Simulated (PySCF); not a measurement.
The same groups moved round the core (butadiene fluoro). Gas-phase values, no solvent. One relaxed conformer stands for each flexible species; it need not be the lowest. Strings in code marks are SMILES.

The HOMO–LUMO gap from two functionals at the same geometries (TPSSh-D3(BJ)/def2-TZVP), both in PySCF: PBE-D3(BJ)/def2-TZVP and TPSSh-D3(BJ)/def2-TZVP. 

```json
[
 {"species": "`C=CC(=C)F` (C–C–C–F torsion 0°)", "TPSSh-D3(BJ)/def2-TZVP (eV)": "4.86"},
 {"species": "`C(=C\\F)/C=C` (C–C–C–C torsion 180°)", "TPSSh-D3(BJ)/def2-TZVP (eV)": "4.89"},
 {"species": "`C(/F)=C/C=C` (C–C–C–C torsion 180°)", "TPSSh-D3(BJ)/def2-TZVP (eV)": "4.83"}
]
```

Problem. What does PBE-D3(BJ)/def2-TZVP give for each?

Solution. 
- `C=CC(=C)F` (C–C–C–F torsion 0°): 3.92
- `C(=C\F)/C=C` (C–C–C–C torsion 180°): 3.95
- `C(/F)=C/C=C` (C–C–C–C torsion 180°): 3.90
Over these rows, drawn at random from the members with no instability flagged (it was tested for open shells, ions and some series alone), PBE minus TPSSh-D3(BJ): mean -0.93 eV, from -0.94 eV to -0.93 eV.
